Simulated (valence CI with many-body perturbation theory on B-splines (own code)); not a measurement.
E1 line list for Og35+

Computed by valence CI with perturbative core correlation (CI+MBPT): five valence electrons over a frozen Dirac-Fock core [Xe] 4f14 5d10, radial functions for each j: 7 s, 7 p, 7 d, 7 f, 4 g, 2 h, with the one-electron correlation potential Σ1, the two-electron term Σ2, the three-electron term Σ3, Breit, model QED; selected CI, second order for the rest, scaled by the run's own slope (own B-spline code, finite nucleus).

The last digits are not significant, and no measured levels were compared; by estimate large intervals hold to a few tenths of a per cent, small ones and those within an open d or f shell to about a per cent. Core correlation moves these levels by up to 20000 cm⁻¹, and in measured spectra 5 to 20 % of such shifts remained as error; rates that hang on mixing are uncertain with them. Among the levels kept, up to 370 cm⁻¹ of a level comes from second order outside the variational space, and about a tenth of that is noise between levels of different J, which matters for small intervals. The start configuration was taken from a lighter ion of the sequence.

Lines 51 to 100 of 127 in falling wavelength, among levels below 229130 cm⁻¹, chosen from the strongest by gf and those to the six lowest levels. Wavelengths and rates use the calculated energies. Electric multipoles are in the length gauge, E1 and E2 with the static RPA response of the core. Weak lines are less certain than strong ones. Lines between different terms over intervals too small for the method are left out, as are lines whose strength nearly cancels. The highest levels of a list are the least certain.

Levels are named by their leading jj configuration (3d3/2^4 stands for four electrons in 3d with j = 3/2), which in mixed levels can hold well under half, so a name can repeat and another be missing. Letters in brackets count levels of one name in rising energy.

```tsv
λ vac (nm)	Upper	Lower	A (s⁻¹)	S (a.u.) with core polarisation	S without
249.4	(5f5/2^3 5f7/2^2) J=1/2	(5f5/2^4 6s) J=3/2	3.31e+02	5.07e-06	7.82e-06
247.7	(5f5/2^3 5f7/2^2) J=9/2 [a]	(5f5/2^4 6s) J=9/2	1.07e+02	7.99e-06	1.20e-05
243.0	(5f5/2^3 5f7/2 6s) J=7/2	(5f5/2^3 5f7/2^2) J=5/2 [a]	6.56e+00	3.72e-07	4.45e-07
242.7	(5f5/2^4 6s) J=7/2	(5f5/2^4 5f7/2) J=7/2 [a]	8.61e+01	4.86e-06	7.26e-06
229.6	(5f5/2^3 5f7/2^2) J=5/2 [b]	(5f5/2^4 6s) J=5/2	8.52e+02	3.05e-05	4.58e-05
223.0	(5f5/2^3 5f7/2 6s) J=7/2	(5f5/2^3 5f7/2^2) J=9/2 [a]	1.74e+02	7.60e-06	1.14e-05
217.4	(5f5/2^3 5f7/2 6s) J=3/2	(5f5/2^3 5f7/2^2) J=5/2 [a]	9.21e+01	1.87e-06	3.03e-06
202.5	(5f5/2^3 5f7/2^2) J=5/2 [b]	(5f5/2^4 6s) J=3/2	1.31e+03	3.22e-05	4.80e-05
199.5	(5f5/2^3 5f7/2^2) J=7/2 [a]	(5f5/2^4 6s) J=9/2	1.56e+02	4.89e-06	7.54e-06
196.6	(5f5/2^4 6s) J=3/2	(5f5/2^4 5f7/2) J=1/2	3.15e+02	4.73e-06	7.23e-06
195.9	(5f5/2^3 5f7/2^2) J=11/2 [a]	(5f5/2^4 6s) J=9/2	4.17e-01	1.86e-08	2.91e-08
194.5	(5f5/2^4 5f7/2) J=7/2 [c]	(5f5/2^4 6s) J=9/2	1.12e+02	3.25e-06	5.15e-06
191.4	(5f5/2^3 5f7/2^2) J=3/2 [b]	(5f5/2^4 6s) J=5/2	8.10e+00	1.12e-07	1.77e-07
180.1	(5f5/2^3 5f7/2^2) J=9/2 [a]	(5f5/2^4 6s) J=7/2	2.01e+02	5.80e-06	8.63e-06
177.5	(5f5/2^4 6s) J=9/2	(5f5/2^4 5f7/2) J=7/2 [a]	1.38e+02	3.80e-06	5.52e-06
177.0	(5f5/2^4 6s) J=1/2	(5f5/2^4 5f7/2) J=3/2 [b]	2.41e+03	1.32e-05	1.91e-05
172.2	(5f5/2^3 5f7/2^2) J=3/2 [b]	(5f5/2^4 6s) J=3/2	1.19e+00	1.20e-08	1.93e-08
168.9	(5f5/2^3 5f7/2^2) J=5/2 [a]	(5f5/2^4 6s) J=7/2	5.42e+01	7.73e-07	1.25e-06
168.9	(5f5/2^4 6s) J=3/2	(5f5/2^4 5f7/2) J=3/2 [a]	3.25e+03	3.09e-05	4.50e-05
159.0	(5f5/2^4 6s) J=3/2	(5f5/2^4 5f7/2) J=5/2 [a]	5.44e+02	4.31e-06	6.15e-06
155.0	(5f5/2^3 5f7/2^2) J=7/2 [b]	(5f5/2^4 6s) J=9/2	7.14e+02	1.05e-05	1.60e-05
154.1	(5f5/2^3 5f7/2^2) J=5/2 [c]	(5f5/2^4 6s) J=5/2	2.85e+02	3.09e-06	4.64e-06
153.7	(5f5/2^4 6s) J=5/2	(5f5/2^4 5f7/2) J=3/2 [a]	4.69e+02	5.05e-06	7.21e-06
153.2	(5f5/2^3 5f7/2^2) J=7/2 [a]	(5f5/2^4 6s) J=7/2	3.30e+01	4.69e-07	6.71e-07
151.4	(5f5/2^3 5f7/2^2) J=9/2 [b]	(5f5/2^4 6s) J=9/2	3.83e+02	6.56e-06	9.51e-06
150.2	(5f5/2^4 5f7/2) J=7/2 [c]	(5f5/2^4 6s) J=7/2	2.19e+01	2.93e-07	4.48e-07
147.0	(5f5/2^3 5f7/2 6s) J=9/2	(5f5/2^4 5f7/2) J=11/2 [b]	1.27e+03	1.99e-05	2.89e-05
146.5	(5f5/2^3 5f7/2 6s) J=11/2	(5f5/2^4 5f7/2) J=11/2 [b]	1.71e+03	3.18e-05	4.77e-05
145.5	(5f5/2^4 6s) J=5/2	(5f5/2^4 5f7/2) J=5/2 [a]	5.46e+01	4.98e-07	5.25e-07
141.4	(5f5/2^3 5f7/2^2) J=5/2 [c]	(5f5/2^4 6s) J=3/2	8.15e+03	6.82e-05	1.02e-04
140.0	(5f5/2^3 5f7/2^2) J=7/2 [c]	(5f5/2^4 6s) J=5/2	6.94e+01	7.52e-07	1.39e-06
139.7	(5f5/2^3 5f7/2^2) J=9/2 [c]	(5f5/2^4 6s) J=9/2	2.20e+03	2.95e-05	4.48e-05
139.7	(5f5/2^3 5f7/2^2) J=5/2 [d]	(5f5/2^4 6s) J=5/2	1.10e+04	8.85e-05	1.32e-04
134.8	(5f5/2^3 5f7/2 6s) J=1/2	(5f5/2^4 5f7/2) J=3/2 [b]	1.29e+02	3.12e-07	4.51e-07
134.7	(5f5/2^4 6s) J=5/2	(5f5/2^4 5f7/2) J=7/2 [a]	9.77e+02	7.07e-06	1.04e-05
133.2	(5f5/2^3 5f7/2^2) J=11/2 [b]	(5f5/2^4 6s) J=9/2	5.68e+02	7.95e-06	1.25e-05
130.6	(5f5/2^3 5f7/2^2) J=5/2 [b]	(5f5/2^4 6s) J=7/2	2.09e+00	1.38e-08	1.86e-08
129.1	(5f5/2^3 5f7/2^2) J=5/2 [d]	(5f5/2^4 6s) J=3/2	7.17e+03	4.57e-05	6.80e-05
125.5	(5f5/2^3 5f7/2^2) J=7/2 [b]	(5f5/2^4 6s) J=7/2	6.56e+02	5.12e-06	7.97e-06
124.8	(5f5/2^3 5f7/2^2) J=11/2 [c]	(5f5/2^4 6s) J=9/2	6.04e+01	6.95e-07	9.71e-07
123.8	(5f5/2^3 5f7/2 6s) J=9/2	(5f5/2^4 5f7/2) J=9/2 [b]	1.06e+03	9.92e-06	1.52e-05
123.6	(5f5/2^3 5f7/2 6s) J=3/2	(5f5/2^4 5f7/2) J=3/2 [b]	1.57e+02	5.86e-07	8.61e-07
123.5	(5f5/2^3 5f7/2 6s) J=11/2	(5f5/2^4 5f7/2) J=9/2 [b]	3.71e+03	4.14e-05	6.13e-05
123.2	(5f5/2^3 5f7/2^2) J=9/2 [b]	(5f5/2^4 6s) J=7/2	2.49e+03	2.30e-05	3.48e-05
123.1	(5f5/2^3 5f7/2^2) J=9/2 [d]	(5f5/2^4 6s) J=9/2	2.94e+03	2.70e-05	3.96e-05
117.5	(5f5/2^3 5f7/2 6s) J=7/2	(5f5/2^4 5f7/2) J=5/2 [b]	6.49e+02	4.15e-06	5.78e-06
115.3	(5f5/2^3 5f7/2^2) J=9/2 [c]	(5f5/2^4 6s) J=7/2	9.09e+01	6.88e-07	9.10e-07
111.9	(5f5/2^3 5f7/2^2) J=7/2 [c]	(5f5/2^4 6s) J=9/2	7.53e+03	4.17e-05	6.23e-05
111.2	(5f5/2^3 5f7/2 6s) J=3/2	(5f5/2^4 5f7/2) J=5/2 [b]	1.70e+03	4.60e-06	6.75e-06
109.5	(5f5/2^3 5f7/2 6s) J=7/2	(5f5/2^4 5f7/2) J=9/2 [b]	1.23e+01	6.36e-08	8.31e-08
```

Cost: the run behind this took 22 min of wall time on one thread of Intel Xeon at 2.3 GHz. The host was shared, so the time is rough.
